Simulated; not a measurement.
The neon ion Ne3+, configuration [He] 2s2 2p3. Method: scalar-relativistic Kohn-Sham, PBE, spin-polarised, spherical densities, finite nucleus; open shells are filled with parallel spins first; Fermi nuclear charge, rms radius 3.0055 fm; computed with a radial shooting solver on a logarithmic mesh with Libxc functionals.

Normalised radial functions P(r) = r R(r), r in bohr:

```
   r/bohr * 2s down (the largest magnitude, 1.16, reaches the edge; | marks zero)
 0.008303                             |  *
 0.009213                             |  *
  0.01014                             |  *
  0.01125                             |   *
  0.01239                             |   *
  0.01374                             |   *
  0.01513                             |    *
  0.01679                             |    *
  0.01863                             |     *
   0.0205                             |     *
  0.02275                             |      *
  0.02504                             |      *
  0.02779                             |       *
  0.03083                             |       *
  0.03394                             |        *
  0.03766                             |        *
  0.04146                             |         *
    0.046                             |          *
  0.05104                             |          *
  0.05618                             |          *
  0.06234                             |           *
  0.06862                             |           *
  0.07614                             |           *
  0.08382                             |           *
    0.093                             |           *
   0.1032                             |           *
   0.1136                             |          *
    0.126                             |         *
   0.1387                             |        *
    0.154                             |       *
   0.1708                             |     *
    0.188                             |   *
   0.2086                             |*
   0.2297                           * |
   0.2548                        *    |
   0.2805                     *       |
   0.3113                  *          |
   0.3454              *              |
   0.3802           *                 |
   0.4218        *                    |
   0.4643      *                      |
   0.5152    *                        |
   0.5717   *                         |
   0.6293  *                          |
   0.6983  *                          |
   0.7686   *                         |
   0.8529     *                       |
   0.9464       *                     |
    1.042         *                   |
    1.156            *                |
    1.272               *             |
    1.412                  *          |
    1.554                    *        |
    1.724                       *     |
    1.913                         *   |
    2.106                          *  |
    2.337                           * |
    2.572                            *|
    2.854                            *|
```

2s down: eigenvalue -97.918 eV, 1 radial node at r = 0.216 bohr, <r> = 0.809 bohr, 90 % of the charge inside 1.27 bohr.

Time and hardware: the run behind this took 0.07 s on one thread (processor not recorded).
